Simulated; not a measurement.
`BC(C)Br` + `C/C=C/O` → `B/C(O)=C/C` + `CCBr`  (formal exchange of groups at a B–C bond)

Computed with an electronic-structure code on PBE0-D4/def2-TZVP structures; ΔE is electronic, products minus reactants. CCSD(T)/CBS is the MP2 limit (def2-TZVPP, def2-QZVPP) plus CCSD(T) − MP2 in def2-TZVPP, frozen cores. Double bonds are as drawn, so ΔE can hold a change between cis and trans. DFT in def2-TZVPP. B3LYP here is the variant with VWN-RPA as its local correlation; programs differ in this. For Br outer-core shells are correlated without core-valence functions, which leaves a few kJ/mol of doubt a bond. Scalar relativity is left out up to krypton. One conformer a species, not always the lowest. Close contacts that the SMILES don't draw, and that count in the energies: Br···B 2.28 Å in `BC(C)Br`.

Task: Is it downhill or uphill in electronic energy at CCSD(T)/CBS, and by how much? (Best estimate.)

Result: The calculation gave: Downhill: ΔE = -3.4 kcal/mol.

Task: What do these levels give: PBE-D4, PBE0-D4, ωB97X-V, ωB97M-V, PBE, B3LYP, HF/def2-TZVPP, CCSD(T)/def2-TZVPP, HF/def2-QZVPP, SCS-MP2/def2-QZVPP, HF/CBS(def2), CCSD/CBS(def2)? (Best estimate.)

Result: Computed: PBE-D4 -2.9, PBE0-D4 -3.1, ωB97X-V -4.3, ωB97M-V -3.5, PBE -3.1, B3LYP -5.6, HF/def2-TZVPP -7.8, CCSD(T)/def2-TZVPP -3.2, HF/def2-QZVPP -7.9, SCS-MP2/def2-QZVPP -4.0, HF/CBS(def2) -7.9, CCSD/CBS(def2) -3.9 kcal/mol.

Largest T1 diagnostic among the species: 0.012.

In def2-TZVPP, CCSD(T) changes the Hartree–Fock value by +4.6 kcal/mol (the triples alone add +0.5 kcal/mol) and MP2 changes it by +5.1 kcal/mol.

Wall-clock times of runs on species here (8 to 12 atoms): PBE-D4/def2-TZVPP single point (4 runs), 1.9 to 2.8 s each on 2 to 4 threads; B97M-V/def2-TZVPP single point (2 runs), 5.5 to 12 s each on 2 threads; PBE0-D4/def2-TZVP relaxation (4 runs), 11 to 96 s each on 2 to 4 threads; CCSD(T)/def2-TZVPP single point (4 runs), 27 s to 2.7 min each on 2 to 4 threads. They ran on Arm Neoverse V1 or Intel Xeon Platinum 8488C (where recorded). Some hosts were shared, and the program was a development build.
